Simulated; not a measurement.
Single points on Au(CO)(SMe) (C₂H₃AuOS).

```yaml
crystal:
  periodic: [false, false, false]
  atoms:
    - {symbol: Au, position_ang: [0.467491, -0.914160, 1.068521]}
    - {symbol: C, position_ang: [0.411831, -1.013839, 2.994198]}
    - {symbol: O, position_ang: [0.355802, -1.035136, 4.144221]}
    - {symbol: S, position_ang: [0.559284, -0.842492, -1.216707]}
    - {symbol: C, position_ang: [-0.317680, 0.716401, -1.657658]}
    - {symbol: H, position_ang: [-1.373689, 0.702359, -1.327983]}
    - {symbol: H, position_ang: [-0.293623, 0.780053, -2.762780]}
    - {symbol: H, position_ang: [0.190583, 1.606814, -1.241821]}
basis:
  gaussian: {orbitals: def2-TZVP, initial_orbitals: start.molden}
hamiltonian: {xc: {name: revPBE}, dispersion: d4}
scf: {omitted_lower_state_checks: [starts]}
output: {orbitals: {seedname: orbitals}}
```

The file start.molden holds the orbitals of an earlier run on this structure, at another level or in another basis.

```sh
$ dft run in.yaml --threads 2 --pin off --events-out ev --progress --plain --max-ram 4352MiB
```

It prints (some lines left out):

```
Functional definition: revPBE
1262 factors; their error is unknown
mean field evaluation 1: about -18701.5483 eV, gradient 1.1e1 eV
mean field evaluation 2: about -18701.6780 eV, gradient 2.2e-1 eV
mean field evaluation 4: about -18701.6670 eV, gradient 8.6e-4 eV
mean field -18701.66700064 eV, -687.2735858285 hartree, gradient 2.6e-5 eV, S^2 0.000000; 0 other end points of the search recorded, 0 dependent functions left out
reference -18701.66705534 eV, -687.2735878386 hartree; 29, 29 occupied and 159, 159 virtual orbitals, 1262 factors
Total energy: -18702.19849610 eV, -687.2931179261 hartree
Checks for a lower state left out: starts
```

Run time 3.2 s (2 threads of AMD EPYC 7R43 on a shared host).

The first input with `hamiltonian: {xc: {name: B3LYP}, dispersion: d4}` (abridged; 4.5 s):

```
Functional definition: B3LYP
mean field -18704.07499440 eV, -687.3620779669 hartree, gradient 2.3e-5 eV, S^2 0.000000
Total energy: -18704.39125629 eV, -687.3737003769 hartree
Checks for a lower state left out: starts
```

The first input with `hamiltonian: {xc: hf}` (abridged; 2.7 s):

```
Functional definition: HF
mean field -18633.75573989 eV, -684.7778930277 hartree, gradient 2.4e-5 eV, S^2 0.000000
Total energy: -18633.75573989 eV, -684.7778930277 hartree
Checks for a lower state left out: starts
```

The first input with `gaussian: {orbitals: def2-SVP, initial_orbitals: start.molden}`, `hamiltonian: {xc: pbe0, dispersion: d4}` (abridged; 2.6 s):

```
Functional definition: PBE0
mean field -18684.62321929 eV, -686.6472384163 hartree, gradient 3.6e-5 eV, S^2 0.000000
Total energy: -18684.78711803 eV, -686.6532615841 hartree
Checks for a lower state left out: starts
```

The first input with `hamiltonian: {xc: {name: B2PLYP}}` and without the key `output` (abridged; 8.5 s):

```
Functional definition: B2PLYP
mean field -18679.79949648 eV, -686.4699698730 hartree, gradient 1.6e-6 eV, S^2 0.000000
8 core orbitals not correlated: weight in the atoms' cores, before any rotation towards them, 1.000 or more for the frozen orbitals, at most 0.000 for the correlated occupied ones
second order -39.08729710 eV of doubles, -0.00000000 eV of singles
Total energy: -18690.35323576 eV, -686.8578126377 hartree
Checks for a lower state left out: starts
```

The first input with `hamiltonian: {xc: pbe, dispersion: d4}` (abridged; 3.1 s):

```
Functional definition: PBE
mean field -18694.10878055 eV, -686.9958263632 hartree, gradient 2.3e-5 eV, S^2 0.000000
Total energy: -18694.30163945 eV, -687.0029137970 hartree
Checks for a lower state left out: starts
```

As the first input, with `hamiltonian: {xc: {name: r2SCANh}, dispersion: d4}` (abridged; 7.5 s):

```
Functional definition: r2SCANh
mean field -18699.94771003 eV, -687.2104030639 hartree, gradient 1.5e-5 eV, S^2 0.000000
Total energy: -18699.99660184 eV, -687.2121998048 hartree
Checks for a lower state left out: starts
```

Geometry: PBE-D4/def2-SVP.

In the def2 sets Au takes a core potential; there is no spin–orbit coupling. B3LYP takes the VWN-RPA correlation. Correlated methods freeze 8 core orbitals; core or outer-core shells of Au are correlated, in sets that lack core-valence functions.
